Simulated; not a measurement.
Results of a calculation; reference values are marked as such.
Cu2.25+, 26.75 electrons, occupied as [Ar] 3d(up 4.75, down 4) (fractional occupations, a model configuration).

Code: a radial shooting solver on a logarithmic mesh with Libxc functionals. Model: scalar-relativistic Kohn-Sham, PBEsol, spin-polarised, spherical densities, finite nucleus; Fermi nuclear charge, rms radius 3.8823 fm.

Energy parts (hartree):
total: -1652.11492
kinetic: 1676.57488
electron-nucleus: -3950.32391
Hartree: 686.98097
exchange-correlation: -65.34686

Orbitals (lengths in bohr, moments of r in powers of bohr; r(max) is where P^2 peaks; r(90%) holds 90 % of the orbital's charge):
orbital  occ.  eigenvalue (hartree)     <r^2>  r(90%)      <r>   r(max)
1s up       1             -326.0910  0.003660  0.0932  0.05216  0.03413
1s down     1             -326.0909  0.003660  0.0932  0.05216  0.03413
2s up       1             -40.14291   0.06539   0.364   0.2354   0.1968
2s down     1             -40.12580   0.06536   0.364   0.2353   0.1967
2p up       3             -34.81064   0.05235   0.338   0.2066   0.1582
2p down     3             -34.79772   0.05232   0.338   0.2065   0.1582
3s up       1              -5.33504    0.5814    1.06   0.7094   0.6130
3s down     1              -5.30295    0.5823    1.06   0.7099   0.6132
3p up       3              -3.77090    0.6519    1.15   0.7432   0.6184
3p down     3              -3.73941    0.6536    1.15   0.7441   0.6187
3d up    4.75              -1.26887     1.051    1.55   0.8999   0.5936
3d down     4              -1.23936     1.069    1.57   0.9063   0.5949

The highest occupied level is 3d down at -33.725 eV. The density falls to 0.001 e/bohr^3 at r = 2.85 bohr. Spin moment in Bohr magnetons: 0.75. The spin density at the nucleus is -0.2582 e/bohr^3 (1s -0.0152, 2s -0.5549, 3s 0.3119). Summed over all electrons, <r^2> = 14.80 bohr^2, which gives a Langevin (diamagnetic) susceptibility term of -11.7 x 10^-6 cm^3/mol. The electron density at the nucleus is 2.236e+04 e/bohr^3 (large components only).

Cost: the calculation behind this needed 0.19 s of wall time on one thread (processor not recorded).
